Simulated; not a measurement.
C₃H₇, doublet, geometry from GFN2-xTB; MP2/STO-3G.

A correct input:

The program was given this input:
Input:
```yaml
crystal:
  periodic: [false, false, false]
  atoms:
    - {symbol: C, position_ang: [-0.08073437, 0.51425383, 0.00202403]}
    - {symbol: C, position_ang: [0.04477701, -0.19753283, 1.29093157]}
    - {symbol: C, position_ang: [0.04445320, -0.18802225, -1.29225504]}
    - {symbol: H, position_ang: [-0.46360008, 1.52072873, 0.00525132]}
    - {symbol: H, position_ang: [0.40419944, 0.47041680, 2.07407067]}
    - {symbol: H, position_ang: [0.43018374, 0.47888266, -2.06403124]}
    - {symbol: H, position_ang: [-0.92265236, -0.59238384, 1.63168364]}
    - {symbol: H, position_ang: [0.72527311, -1.04407116, 1.20462375]}
    - {symbol: H, position_ang: [0.70335913, -1.05117986, -1.20587517]}
    - {symbol: H, position_ang: [-0.92773804, -0.55458579, -1.64992641]}
basis:
  gaussian:
    orbitals: STO-3G
magnetization: {spin_polarized: true, initial_magnetization: 1}
correlation: {method: mp2}
```

It converges to -116.38372 Eh.

Edit:
```diff
 correlation: {method: mp2}
+accuracy: tight
```

### Question
Predict the outcome of the edited job.

### Answer
accuracy has a value that isn't offered. The program stops before any SCF cycle: `Error: YAML parse error: error: line 19 column 1: unknown variant 'tight', expected one of low, medium, high`.

Edit:
```diff
-    - {symbol: H, position_ang: [0.40419944, 0.47041680, 2.07407067]}
+    - {symbol: H, position_ang: [0.15260374, 0.00285206, 1.52587330]}
```

### Question
Predict the outcome of the edited job.

### Answer
Two atoms were placed far too close. The run ends without an error, but with the wrong result: -113.33185 Eh against -116.38372 Eh for the correct input (3.05 Eh).

Edit:
```diff
     orbitals: STO-3G
-magnetization: {spin_polarized: true, initial_magnetization: 1}
 correlation: {method: mp2}
```

### Question
Predict the outcome of the edited job.

### Answer
The magnetization block was left out for an open shell. The run ends without an error, but with the result of another method (restricted open-shell): -116.38242 Eh against -116.38372 Eh for the correct input (0.82 kcal/mol). Signs: <S^2> 0.75 in place of 0.77.
